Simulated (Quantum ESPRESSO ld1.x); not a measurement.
Values are calculated unless marked as measured or tabulated.
All-electron atom: neutral mendelevium in [Rn] 5f11.5 6d0.5 7s2 7p1 (fractional occupations, a model configuration). Code: ld1.x of Quantum ESPRESSO 7.5. Model: Dirac Kohn-Sham, PBEsol, spin-unpolarised, spherical densities, point nucleus; open shells fill j = l - 1/2 first.

X-ray form factor f0, the Fourier transform of the density (f0(0) = 101):

| sin(theta)/lambda (1/angstrom) | f0 (electrons) |
|---|---|
| 0.05 | 99.312 |
| 0.1 | 95.405 |
| 0.15 | 90.825 |
| 0.2 | 86.127 |
| 0.25 | 81.423 |
| 0.3 | 76.810 |
| 0.4 | 68.309 |
| 0.5 | 61.151 |
| 0.6 | 55.277 |
| 0.8 | 46.307 |
| 1 | 39.718 |
| 1.25 | 33.444 |
| 1.5 | 28.416 |
| 2 | 20.774 |

Cost: the calculation behind this took 3.9 s (wall time) on one thread (processor not recorded).
